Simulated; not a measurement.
A nudged elastic band was laid between two geometries of C₂H₇BFNOSi (14 atoms, charge 0, multiplicity 1).

All numbers below come from an electronic-structure code, RKS B3LYP-D4/def2-SVP.

```yaml
movable_images: 9
climbing_image: yes
spring: 5.0 eV/Å²
optimiser: quadratic models (default)
start_path: through a guess of the saddle point
force_threshold: 0.05 eV/Å
iteration_limit: 36
end_points: relaxed
```

First end point:

```xyz
14
Properties=species:S:1:pos:R:3
C -2.549 0.911 -0.480
O -1.383 0.242 -0.950
C -0.434 -0.049 -0.038
N -0.621 0.213 1.205
B 0.796 -0.838 -0.599
Si 2.619 -0.623 0.227
F 2.457 0.075 1.709
H -3.161 1.119 -1.367
H -2.287 1.848 0.037
H -3.106 0.280 0.231
H 0.224 0.031 1.751
H 0.627 -1.606 -1.513
H 3.344 -1.910 0.431
H 3.461 0.278 -0.616
```

Last end point:

```xyz
14
Properties=species:S:1:pos:R:3
C -2.318 0.093 -0.733
O -1.804 0.688 0.445
C -0.473 0.670 0.623
N 0.007 1.331 1.615
B 0.590 0.199 -0.405
Si 2.169 -0.909 0.163
F 2.389 -0.708 1.781
H -3.394 -0.051 -0.572
H -1.855 -0.891 -0.931
H -2.170 0.740 -1.614
H 0.990 1.099 1.786
H 0.506 0.602 -1.541
H 1.900 -2.357 -0.091
H 3.451 -0.535 -0.499
```

(1) What changes between the two ends?

(2) Give the energies along the band, and the barrier.

(3) What is the geometry of the highest image?

(4) What are the harmonic wavenumbers there?

The band took 23 iterations and roughly 60 core-minutes.

Answers

(1) No bond is made or broken. The dihedral C1–O2–C3–B5 goes from 177 to 7°.

(2) The run converged. The highest image is number 5 of 0 to 10, 0.44 eV above the first end and 0.18 eV above the last; the last end lies 0.26 eV above the first. A vibrational analysis at the climbing image gives one clearly imaginary mode, 65i cm⁻¹: a first-order saddle point.

| image | path coordinate (Å) | energy (eV) | dihedral C1–O2–C3–B5 (°) |
| --- | --- | --- | --- |
| 0 | 0.00 | 0.00 | 177 |
| 1 | 1.10 | 0.01 | 179 |
| 2 | 2.21 | 0.02 | -175 |
| 3 | 3.31 | 0.11 | -154 |
| 4 | 4.42 | 0.35 | -118 |
| 5 | 5.53 | 0.44 | -82 |
| 6 | 6.20 | 0.43 | -60 |
| 7 | 6.88 | 0.40 | -37 |
| 8 | 7.55 | 0.34 | -17 |
| 9 | 8.23 | 0.28 | -2 |
| 10 | 8.91 | 0.26 | 7 |

(3) 
```xyz
14
Properties=species:S:1:pos:R:3
C -2.457 0.542 -0.718
O -1.733 -0.461 -0.029
C -0.521 -0.083 0.498
N -0.484 0.252 1.728
B 0.699 -0.079 -0.482
Si 2.512 -0.692 0.140
F 2.536 -0.630 1.785
H -3.353 0.067 -1.141
H -1.865 0.986 -1.540
H -2.765 1.347 -0.028
H 0.488 0.352 2.045
H 0.535 0.311 -1.613
H 2.761 -2.104 -0.274
H 3.635 0.163 -0.342
```

(4) 65i, 52, 75, 119, 171, 209, 264, 310, 427, 486, 619, 646, 737, 809, 824, 843, 908, 939, 952, 981, 1095, 1146, 1166, 1209, 1351, 1461, 1466, 1479, 1671, 2205, 2216, 2611, 2996, 3070, 3143, 3468 cm⁻¹.

Time of the run: 29 min on 2 threads of Arm Neoverse N1, on a shared host, peak memory 0.41 GiB.
